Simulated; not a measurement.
Tb I, configuration [Xe] 4f9 6s2. Calculated with a radial shooting solver on a logarithmic mesh with Libxc functionals: Dirac Kohn-Sham, LDA (Slater exchange, Perdew-Wang correlation), spin-unpolarised, spherical densities, finite nucleus; open shells fill j = l - 1/2 first; Fermi nuclear charge, rms radius 5.06 fm.

Spin-orbit splittings of the eigenvalues, e(l+1/2) - e(l-1/2), with zeta = 2 splitting/(2l+1) and mean radii in bohr:

shell	occ.	splitting (eV)	zeta (eV)	<r> j=l-1/2	<r> j=l+1/2
2p	6	745.7	497.1	0.07592	0.08287
3p	6	153.9	102.6	0.2288	0.2420
3d	10	33.61	13.44	0.2142	0.2183
4p	6	34.43	22.95	0.5529	0.5834
4d	10	6.217	2.487	0.6180	0.6289
4f	9	0.7835	0.2239	0.9011	0.9242
5p	6	4.417	2.945	1.502	1.611

The calculation behind this took 0.2 s on one thread of Arm Neoverse N1. The host was shared with other jobs, which can slow a run.
